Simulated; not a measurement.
Coulomb parameter of the 6d shell of the dubnium ion Db+ in the model configuration [Rn] 5f14 6d3 7s1, as a second difference U = [E(n + 0.25) + E(n - 0.25) - 2 E(n)] / (0.25)^2 with all orbitals relaxed. "Bare": the charge of the atom changes with n. "Screened": the 7s shell takes up the change at fixed total charge, which measures U(6d,6d) + U(7s,7s) - 2 U(6d,7s). Calculated with a radial shooting solver on a logarithmic mesh with Libxc functionals: Dirac Kohn-Sham, PBE, spin-unpolarised, spherical densities, point nucleus; open shells are shared between the two j in proportion to 2j + 1.

case,configuration,E - E(n) (eV)
start,[Rn] 5f14 6d3 7s1,0.000
bare +0.25,[Rn] 5f14 6d3.25 7s1,-2.198
bare -0.25,[Rn] 5f14 6d2.75 7s1,2.706
screened +0.25,[Rn] 5f14 6d3.25 7s0.75,0.769
screened -0.25,[Rn] 5f14 6d2.75 7s1.25,-0.754

U(bare) = 8.131 eV, U(screened by 7s) = 0.249 eV.

Cost: 5 timed runs behind this took 0.23 s of wall time each, on one thread (processor not recorded).
